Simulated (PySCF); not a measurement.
**Finite-field polarisability of Si²⁺ (silicon, charge +2)**

[Ne] 3s2, closed-shell 1S. Computed with PySCF 2.14 in aug-cc-pV(Q+d)Z (7s6p5d3f2g, 89 functions), with no relativity, point nucleus. Frozen: [Ne]. Energy changes in a uniform field (μhartree):

```
axis  F (au)        HF       MP2      CCSD   CCSD(T)
   x   0.004  -100.687   -98.131   -96.680   -96.680
   x   0.008  -402.764  -392.541  -386.740  -386.740
```

(1) Derive α along x at CCSD(T) from the two fields.

(2) And the mean polarisability at each level?

## Answers

(1) With ΔE = −αF²/2 − γF⁴/24, α = −(16 ΔE(F) − ΔE(2F))/(6F²) = 12.08 bohr³.

(2) HF 12.59, MP2 12.27, CCSD 12.08, CCSD(T) 12.08 bohr³.
